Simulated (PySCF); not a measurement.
C$_{7}$H$_{7}$, charge +1, singlet, geometry from GFN2-xTB (a state made from the parent by changing its charge), atoms displaced at random by about 0.08 Å a coordinate; DF-B3LYP/STO-3G, gradient (PySCF).

Input for PySCF:
```python
from pyscf import gto, scf, dft

mol = gto.Mole()
mol.atom = '''
    C     1.05621356   -0.63811966    0.71016728
    C     1.56719165   -0.29733111   -0.51018059
    C     0.37205246    0.67344587   -0.70454762
    C    -0.89155798   -0.28640591   -1.14061608
    C    -1.30789803   -0.80117538    0.05754701
    C    -0.40408376   -0.12181313    1.12096120
    C    -0.30428579    1.17082375    0.68130197
    H     2.56574815   -0.26108432   -1.09177682
    H     0.42740610    1.38858175   -1.56204052
    H    -1.28451682   -0.50474591   -2.21076612
    H    -1.95972541   -1.74559885    0.17443673
    H    -0.80376570   -0.35692925    2.10016433
    H     0.43404314    1.76641578    1.25067424
    H    -1.11988298    1.73827617    0.63827386
'''
mol.basis = 'sto-3g'
mol.charge = 1
mol.verbose = 4
mol.build()

mf = dft.RKS(mol)
mf.xc = 'b3lyp'
mf = mf.density_fit(auxbasis='def2-universal-jkfit')
mf.kernel()
g = mf.nuc_grad_method()
g.auxbasis_response = False
grad = g.kernel()
```

What does PySCF print? Leave out banner, timings and long lists.


```
PySCF version 2.14.0

[INPUT] verbose = 4
[INPUT] num. atoms = 14
[INPUT] num. electrons = 48
[INPUT] charge = 1
[INPUT] spin (= nelec alpha-beta = 2S) = 0
[INPUT] symmetry False subgroup None
[INPUT] Mole.unit = angstrom
[INPUT] Symbol           X                Y                Z      unit          X                Y                Z       unit  Magmom
[...]
nuclear repulsion = 274.872832259884
number of shells = 28
number of NR pGTOs = 126
number of NR cGTOs = 42
basis = sto-3g
ecp = {}

******** <class 'pyscf.df.df_jk.DFRKS'> ********
method = DFRKS
initial guess = minao
damping factor = 0
level_shift factor = 0
DIIS = <class 'pyscf.scf.diis.CDIIS'>
diis_start_cycle = 1
diis_space = 8
diis_damp = 0
SCF conv_tol = 1e-09
SCF conv_tol_grad = None
SCF max_cycles = 50
direct_scf = False
XC library pyscf.dft.libxc version 7.1.2
    S. Lehtola, C. Steigemann, M. J. T. Oliveira, and M. A. L. Marques,  SoftwareX 7, 1–5 (2018)
XC functionals = b3lyp
    P. J. Stephens, F. J. Devlin, C. F. Chabalowski, and M. J. Frisch,  J. Phys. Chem. 98, 11623 (1994)
radial grids:
    Treutler-Ahlrichs [JCP 102, 346 (1995); DOI:10.1063/1.469408] (M4) radial grids

becke partition: Becke, JCP 88, 2547 (1988); DOI:10.1063/1.454033
pruning grids: <function nwchem_prune>
grids dens level: 3
symmetrized grids: False
atomic radii adjust function: <function treutler_atomic_radii_adjust>
small_rho_cutoff = 0
Set gradient conv threshold to 3.16228e-05
Initial guess from minao.
tot grids = 167488
******** <class 'pyscf.df.df.DF'> ********
auxbasis = def2-universal-jkfit
init E= -268.509780182449
[...]
cycle= 1 E= -267.093003765976  delta_E= 1.42  |g|= 0.374  |ddm|= 5.14
[...]
cycle= 2 E= -265.882324347018  delta_E= 1.21  |g|= 1.49  |ddm|= 3.13
[...]
cycle= 3 E= -267.127612326833  delta_E= -1.25  |g|= 0.223  |ddm|= 3.02
[...]
cycle= 4 E= -267.145308096002  delta_E= -0.0177  |g|= 0.11  |ddm|= 0.319
[...]
cycle= 5 E= -267.148275313617  delta_E= -0.00297  |g|= 0.0829  |ddm|= 0.204
[...]
cycle= 6 E= -267.150550460759  delta_E= -0.00228  |g|= 0.026  |ddm|= 0.151
[...]
cycle= 7 E= -267.150683620238  delta_E= -0.000133  |g|= 0.0158  |ddm|= 0.0631
[...]
cycle= 8 E= -267.150775744629  delta_E= -9.21e-05  |g|= 0.00683  |ddm|= 0.0207
[...]
cycle= 9 E= -267.15078899997  delta_E= -1.33e-05  |g|= 0.00383  |ddm|= 0.00736
[...]
cycle= 10 E= -267.150793965634  delta_E= -4.97e-06  |g|= 0.00217  |ddm|= 0.00542
[...]
cycle= 11 E= -267.150796270921  delta_E= -2.31e-06  |g|= 0.000274  |ddm|= 0.00498
[...]
cycle= 12 E= -267.150796345178  delta_E= -7.43e-08  |g|= 6.97e-05  |ddm|= 0.00134
[...]
cycle= 13 E= -267.150796351723  delta_E= -6.55e-09  |g|= 3.69e-05  |ddm|= 0.000384
[...]
cycle= 14 E= -267.150796353373  delta_E= -1.65e-09  |g|= 1.11e-05  |ddm|= 0.000241
[...]
cycle= 15 E= -267.150796353411  delta_E= -3.76e-11  |g|= 1.31e-05  |ddm|= 5.7e-05
[...]
Extra cycle  E= -267.150796353283  delta_E= 1.28e-10  |g|= 2.42e-05  |ddm|= 4.62e-05
converged SCF energy = -267.150796353283

******** <class 'pyscf.df.grad.rks.Gradients'> for <class 'pyscf.df.df_jk.DFRKS'> ********
unit = Eh/Bohr
grid_response = False
--------------- DFRKS gradients ---------------
         x                y                z
0 C    -0.0193669742    -0.0171507269     0.0438028102
1 C    -0.0359767685     0.0004130258    -0.0499843781
2 C     0.0760348347    -0.0266855227     0.0830744893
3 C     0.0108663624     0.0155609070    -0.0064529773
4 C     0.0083406040     0.0376190407     0.0400056140
5 C     0.0592773349     0.1800742511    -0.0741100330
6 C    -0.1595069319    -0.0896240881     0.0437331114
7 H     0.0326082059     0.0096282227    -0.0174954578
8 H    -0.0271984670    -0.0088441634    -0.0139519367
9 H    -0.0159410231    -0.0128149284    -0.0357364422
10 H    -0.0157136736    -0.0358943999    -0.0063718874
11 H    -0.0097799793     0.0029335147    -0.0251789214
12 H    -0.0026763755    -0.0001966947    -0.0003421558
13 H     0.0992415635    -0.0553291761     0.0188072037
----------------------------------------------
```
